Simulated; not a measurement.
Rb I, 37 electrons, occupied as [Kr] 5s1.

Method: non-relativistic Kohn-Sham, PBE, spin-polarised, spherical densities, point nucleus; open shells are filled with parallel spins first (spin-orbit coupling, left out, can overturn this in heavy ions); relativity is left out, which matters for an element this heavy; computed with a radial shooting solver on a logarithmic mesh with Libxc functionals.

Energy parts (eV):
| part | energy |
|---|---|
| total | -79994.000 |
| kinetic | 79950.225 |
| electron-nucleus | -190972.449 |
| Hartree | 33727.596 |
| exchange-correlation | -2699.371 |

Orbitals (lengths in bohr, moments of r in powers of bohr; r(90%) holds 90 % of the orbital's charge):
orbital  occ.  eigenvalue (eV)   <1/r>       <r^4>  r(90%)
1s up       1        -14742.89   36.49  0.00001322  0.0735
1s down     1        -14742.88   36.49  0.00001322  0.0735
2s up       1        -1942.405   8.132    0.002621   0.281
2s down     1        -1942.401   8.132    0.002621   0.281
2p up       3        -1763.604   8.116    0.001797   0.255
2p down     3        -1763.600   8.116    0.001797   0.255
3s up       1        -286.9891   2.726      0.1536   0.774
3s down     1        -286.9814   2.726      0.1536   0.774
3p up       3        -222.4750   2.620      0.1711   0.796
3p down     3        -222.4669   2.620      0.1711   0.796
3d up       5        -106.2415   2.394      0.2337   0.852
3d down     5        -106.2324   2.394      0.2336   0.852
4s up       1         -30.7886  0.8978       10.00    2.19
4s down     1         -30.7400  0.8987       9.914    2.19
4p up       3         -16.0270  0.7624       21.17    2.63
4p down     3         -15.9421  0.7650       20.58    2.62
5s up       1          -2.4017  0.2387        1632    7.87

The highest occupied level is 5s up at -2.402 eV. The electron density at the nucleus is 3.508e+04 e/bohr^3. Virial ratio -V/T = 2.00055. The spin density at the nucleus is 1.952 e/bohr^3 (1s 0.012, 2s 0.003, 3s -0.003, 4s -0.057, 5s 1.997). Summed over all electrons, <r^2> = 63.75 bohr^2, which gives a Langevin (diamagnetic) susceptibility term of -50.5 x 10^-6 cm^3/mol. The density falls to 0.001 e/bohr^3 at r = 4.55 bohr. Spin moment in Bohr magnetons: 1.

Timing: the run behind this took 0.19 s (wall time) on one thread (processor not recorded).
